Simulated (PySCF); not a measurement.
B(H)2(Me)(NH3) (CH8BN), SMILES BC.N (of its parts, which are bonded in the computed structure), neutral, multiplicity 1.

Coordinates come from a B3LYP-D3(BJ)/def2-SVP optimisation.

All values below come from B3LYP-D3(BJ)/def2-SVP (PySCF).

Harmonic, unscaled wavenumbers; measured fundamentals usually lie a few per cent lower.

Estimate the vibrational spectrum. (The exact figures need the calculation; the answer reports its results.)


```
mode  ν (cm⁻¹)  IR (km/mol)  moving atoms (share of kinetic energy)
----  --------  -----------  --------------------------------------
1          213          1.5                                  H 97 %
2          232          3.2                                  H 91 %
3          290         13.9          H 45 %, N 21 %, C 20 %, B 14 %
4          608         10.6                  B 39 %, N 35 %, H 21 %
5          616          0.5                                  H 94 %
6          695          1.7                                  H 94 %
7          706          2.5                           H 86 %, N 8 %
8          840          9.7                  H 45 %, C 28 %, B 23 %
9          980         13.5                  H 56 %, B 22 %, C 17 %
10        1050         11.7                  H 62 %, B 20 %, C 16 %
11        1071         17.5                          H 85 %, N 10 %
12        1166        132.9                          H 78 %, B 19 %
13        1196         35.4                          H 81 %, B 18 %
14        1287        130.2                          H 84 %, N 15 %
15        1319         17.3                          H 74 %, C 23 %
16        1452          0.7                                  H 95 %
17        1455          2.0                                  H 96 %
18        1623         26.1                                  H 95 %
19        1626         17.8                                  H 95 %
20        2398        180.2                                  H 95 %
21        2439        263.8                          H 89 %, B 11 %
22        2978         39.3                                  H 96 %
23        3034         69.0                           H 91 %, C 9 %
24        3083         27.8                           H 91 %, C 9 %
25        3443          3.0                                  H 98 %
26        3550         27.3                           H 92 %, N 8 %
27        3567         35.6                           H 92 %, N 8 %
```
